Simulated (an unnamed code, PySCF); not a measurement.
This PySCF input computes a PBE/def2-TZVPD energy:

```python
from pyscf import gto, scf, dft

mol = gto.M(
    atom='''
    B    -0.78702165   -0.07364242   -0.22743034
    N     0.62685766   -0.01379380    0.05455992
    H    -1.46393857   -0.58590109    0.67348775
    H    -1.34791632    1.02958718   -0.25110516
    H     1.02167315    0.43014852    0.87977821
    H     1.33728634   -0.40906593   -0.54692852
    ''',
    basis='def2-tzvpd',
    charge=0,
    spin=2,
    verbose=4,
)

mf = dft.UKS(mol, xc='pbe').density_fit(auxbasis='def2-universal-jkfit')
mf.grids.level = 3
mf.conv_tol = 1e-9
mf.max_cycle = 100
mf.max_memory = 1500
mf.kernel()
if not mf.converged:
    mf = mf.newton()
    mf.kernel(mf.make_rdm1())
for _ in range(2):
    mo, _, stable, _ = mf.stability(return_status=True)
    if stable:
        break
    mf.kernel(mf.make_rdm1(mo, mf.mo_occ))
mf.analyze()
```

Task: Write the same calculation for the unnamed code and say what it gives.

Result: 
Unnamed-code input:
```yaml
crystal:
  periodic: [false, false, false]
  atoms:
    - {symbol: B, position_ang: [-0.78702165, -0.07364242, -0.22743034]}
    - {symbol: N, position_ang: [0.62685766, -0.01379380, 0.05455992]}
    - {symbol: H, position_ang: [-1.46393857, -0.58590109, 0.67348775]}
    - {symbol: H, position_ang: [-1.34791632, 1.02958718, -0.25110516]}
    - {symbol: H, position_ang: [1.02167315, 0.43014852, 0.87977821]}
    - {symbol: H, position_ang: [1.33728634, -0.40906593, -0.54692852]}
basis:
  gaussian:
    orbitals: def2-TZVPD
hamiltonian:
  xc: {name: PBE}
magnetization: {spin_polarized: true, initial_magnetization: 2}
output: {forces: true}
```
It gives -81.80664 Eh, and PySCF -81.80669 Eh, a difference of 0.05 mEh, from the treatment of integrals and grids.
